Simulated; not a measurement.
Trial structure: W(O)F4, multiplicity 1.

```xyz
6

W      0.1065    -0.0666     0.1131
O      1.2565    -0.6998     1.1296
F     -1.1374     0.6792    -1.0580
F      0.0347     1.6640     0.8019
F      1.0487    -0.3196    -1.4676
F     -1.3091    -1.2572     0.4811
```
Charge 0, spin multiplicity 1.

Calculation: PBE/def2-TZVP with def2 ECPs, unrestricted.

After 4 energy evaluations the energy has fallen by 35.67 kJ/mol and the intended bonds are there, in a shape that is trigonal bipyramidal, trans F/O. The end point (C3v): a local minimum, reached from this start. The known shape of gas-phase WOF4 is different: square pyramidal (C4v), with O at the apex.

Final geometry:
```xyz
6

W      0.0713    -0.0410     0.0663
O      1.2386    -0.7051     1.1451
F     -1.2394     0.7100    -1.1491
F      0.0835     1.6259     0.8588
F      1.0919    -0.3391    -1.4425
F     -1.2461    -1.2507     0.5215
```

No other multiplicity that converged ends lower. At the end point <S²> = 0.00. Spin–orbit coupling is left out, which matters for heavy atoms. Bonds are judged by distance (1.2 times the sum of covalent radii, 1.32 for bridging hydrogen, 1.5 where pieces are held stiffly; atoms across a flat four-ring of two O, N, S or halogen bridges, and doubly bridged s-block atoms, are not joined).
